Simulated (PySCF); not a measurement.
Spectra and structures to be paired. Computed with TDDFT B3LYP/def2-SVPD, vertical, gas phase, core orbitals frozen in the response (PySCF). Geometries: GFN2-xTB; one conformer of each isolated species. Triplets are in the Tamm–Dancoff approximation.

A. `N#CC#CF`
B. `C(=C\OC=O)/OC`
C. `FC(F)c1ccccc1`
D. `C#C[C@H]1C(=C)CC1(F)F`
E. `N#CSc1cccs1`

Lowest singlet levels (six at most, fewer where fewer were computed) with oscillator strengths:

1. 4.28 eV (f 0.000); 4.91 eV (f 0.199); 5.28 eV (f 0.000); 5.49 eV (f 0.000); 5.62 eV (f 0.000); 5.70 eV (f 0.053); T1 3.46 eV
2. 5.44 eV (f 0.262); 5.82 eV (f 0.002); 6.10 eV (f 0.022); 6.46 eV (f 0.003); 6.70 eV (f 0.002); 6.91 eV (f 0.174); T1 4.03 eV
3. 5.41 eV (f 0.003); 6.06 eV (f 0.024); 7.03 eV (f 1.113 summed over 2 states); 7.06 eV (f 0.065); 7.15 eV (f 0.004); 7.22 eV (f 0.001) [of 8 roots; the last level is left out, as the window may have cut its degenerate partner]; T1 4.17 eV
4. 5.48 eV (f 0.000); 5.64 eV (f 0.000 summed over 2 states); 7.07 eV (f 0.034 summed over 2 states); 7.97 eV (f 0.000); 7.98 eV (f 0.028 summed over 2 states); T1 4.49 eV
5. 5.98 eV (f 0.019); 6.08 eV (f 0.003); 6.49 eV (f 0.003); 6.74 eV (f 0.097); 6.80 eV (f 0.119); 6.93 eV (f 0.010); T1 4.29 eV

**Question.** Match each spectrum to its molecule.

**Answer.** 1 = E, 2 = B, 3 = C, 4 = A, 5 = D.
- A: S1 at 5.48 eV, HOMO-1/HOMO→LUMO/LUMO+1 (≥76%); Löwdin shares by element: HOMO (one of a set within 0.03 eV) carbon 67%, nitrogen 24%; LUMO (one of a set within 0.03 eV) carbon 65%, nitrogen 26%; HOMO -8.76 and LUMO -1.55 eV; point group C∞v, 4 of its 8 listed states under f = 0.0005.
- B: S1 at 5.44 eV, HOMO→LUMO (95%); Löwdin shares by element: HOMO carbon 48% or more, oxygen 37% or more; LUMO carbon 45% or more, oxygen 35% or more (atoms not listed hold the other 20%); HOMO -6.59 and LUMO -0.70 eV; point group Cs.
- C: S1 at 5.41 eV, HOMO-1→LUMO (32%), HOMO→LUMO+1 (26%), HOMO→LUMO (25%); Löwdin shares by element: HOMO carbon 74% or more (atoms not listed hold the other 26%); LUMO carbon 67% or more (atoms not listed hold the other 33%); HOMO -7.52 and LUMO -1.08 eV.
- D: S1 at 5.98 eV, HOMO→LUMO (58%), HOMO-2→LUMO (33%); Löwdin shares by element: HOMO carbon 80% or more (atoms not listed hold the other 20%); LUMO carbon 67% or more (atoms not listed hold the other 33%); HOMO -7.58 and LUMO -0.82 eV.
- E: S1 at 4.28 eV, HOMO→LUMO+1 (98%); Löwdin shares by element: HOMO carbon 47% or more, sulfur 25% or more (atoms not listed hold the other 28%); LUMO carbon 53% or more, sulfur 22% or more (atoms not listed hold the other 25%); HOMO -6.68 and LUMO -1.35 eV; point group Cs, 4 of its 6 listed states under f = 0.0005.
A and B have S1 within 0.05 eV of each other; their strongest listed levels stand at 7.07 eV (f 0.034) and 5.44 eV (f 0.262).
A and C have S1 within 0.07 eV of each other; their strongest listed levels stand at 7.07 eV (f 0.034) and 7.03 eV (f 1.113).
B and C have S1 within 0.03 eV of each other; their strongest listed levels stand at 5.44 eV (f 0.262) and 7.03 eV (f 1.113).

A slash joins orbitals within 0.01 eV of each other, whose weights are summed (≥ marks a lower bound).

Run times: 5 timed runs behind this (TDDFT B3LYP/def2-SVPD; inputs of 5 to 15 atoms) took 4.5 to 86 s of wall time each (median 32 s), on one thread of Intel Xeon at 2.7 GHz (where recorded). Some hosts were shared, so the times are rough.
